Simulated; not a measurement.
System: ammonia with 1 HF, sum formula NH4F, net charge 0, singlet state. 
Coordinates optimised at B3LYP-D3(BJ)/def2-TZVP:
```xyz
6

N      0.1284     1.0294    -0.6349
H     -0.2045     0.9143    -1.5858
H     -0.3964     1.7863    -0.2109
H      1.1015     1.3113    -0.6779
F     -0.1501    -1.2032     0.7421
H     -0.0485    -0.3888     0.2398
```
Charge 0, spin multiplicity 1.

Basis-set convergence of Hartree-Fock and CCSD(T) correlation energies (hartree) with the program. Cores are frozen in the correlated levels unless marked. Spin-orbit coupling is left out. Non-relativistic.

```json
[
 {"basis": "def2-SVP", "functions": "48", "E(HF)": "-156.09971", "E(corr, CCSD(T))": "-0.41672"},
 {"basis": "def2-TZVPP", "functions": "118", "E(HF)": "-156.30115", "E(corr, CCSD(T))": "-0.53900"},
 {"basis": "def2-QZVPP", "functions": "234", "E(HF)": "-156.30895", "E(corr, CCSD(T))": "-0.57968"}
]
```

Extrapolating the two largest sets (X = 3 and 4) as X^-3: E(corr) = (64·(-0.57968) - 27·(-0.53900))/37 = -0.6094 Eh, an estimate of the basis-set limit. The largest set recovers 95.1 % of it, the smallest 68.4 %.
